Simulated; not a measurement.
Geometry (Å), basis 6-31G*:
```xyz
7

C      1.89810    -0.00696    -0.13376
C      0.71704    -0.18850     0.06094
C     -0.77587    -0.34474     0.26312
O     -1.51511     0.61783    -0.26042
H      2.92521     0.18217    -0.32182
H     -0.86507    -0.48866     1.38731
H     -0.97489    -1.39499    -0.12398
```

Output of a run of the program:

```
WARN dft: RAYON_NUM_THREADS=4 ignored (pool sized by the plan → 4); use --threads N
Functional definition: HF
integrals: 0.04 GiB planned
655 factors; integrals over basis functions are off by at most 7.9e-4 eV
mean field: 0.14 GiB planned
mean field evaluation 1: about -5169.4316 eV, gradient 3.4e1 eV
mean field evaluation 2: about -5169.4376 eV, gradient 3.4e1 eV
mean field evaluation 4: about -5172.1599 eV, gradient 4.1e0 eV
mean field evaluation 8: about -5172.2091 eV, gradient 4.0e-4 eV
mean field evaluation 16: about -5172.2013 eV, gradient 2.9e-1 eV
mean field -5172.20914524 eV, -190.0751802382 hartree, gradient 1.5e-6 eV, S^2 0.000000; 0 other end points of the search recorded, 0 dependent functions left out
4 core orbitals not correlated
reference -5172.20914524 eV, -190.0751802382 hartree; 11, 11 occupied and 51, 51 virtual orbitals, 655 factors
second order -15.25100517 eV of doubles, -0.00000000 eV of singles
coupled cluster: 0.15 GiB planned
cycle   1  -15.28301571 eV  change   -3.2e-2 eV  update   1.1e-1
cycle   2  -15.73432685 eV  change   -4.5e-1 eV  update   3.5e-2
cycle   3  -15.86905248 eV  change   -1.3e-1 eV  update   2.0e-2
cycle   4  -15.87895159 eV  change   -9.9e-3 eV  update   6.2e-3
cycle   5  -15.87907105 eV  change   -1.2e-4 eV  update   3.1e-3
cycle   6  -15.88041328 eV  change   -1.3e-3 eV  update   1.1e-3
cycle   7  -15.88023680 eV  change    1.8e-4 eV  update   4.6e-4
cycle   8  -15.88010515 eV  change    1.3e-4 eV  update   2.4e-4
cycle   9  -15.88009950 eV  change    5.6e-6 eV  update   1.1e-4
cycle  10  -15.88013611 eV  change   -3.7e-5 eV  update   4.6e-5
cycle  11  -15.88009268 eV  change    4.3e-5 eV  update   1.9e-5
cycle  12  -15.88009418 eV  change   -1.5e-6 eV  update   6.1e-6
perturbative correction -0.57932802 eV, -0.0212899121 hartree
Total energy: -5188.66856744 eV, -190.6800528476 hartree
```

Question: Write an input that produces this run.

Answer: Several could match; the one computed here: 
Input:
```yaml
crystal:
  periodic: [false, false, false]
  atoms:
    - {symbol: C, position_ang: [1.89810304, -0.00695638, -0.13375735]}
    - {symbol: C, position_ang: [0.71704237, -0.18849680, 0.06093693]}
    - {symbol: C, position_ang: [-0.77587317, -0.34474074, 0.26312233]}
    - {symbol: O, position_ang: [-1.51511058, 0.61783038, -0.26041654]}
    - {symbol: H, position_ang: [2.92521377, 0.18217212, -0.32181517]}
    - {symbol: H, position_ang: [-0.86507089, -0.48866269, 1.38731378]}
    - {symbol: H, position_ang: [-0.97489164, -1.39498896, -0.12397777]}
basis:
  gaussian:
    orbitals: 6-31G*
total_charge: -1
magnetization: {spin_polarized: false}
correlation: {method: ccsd_t, electrons: outside_noble_gas}
```
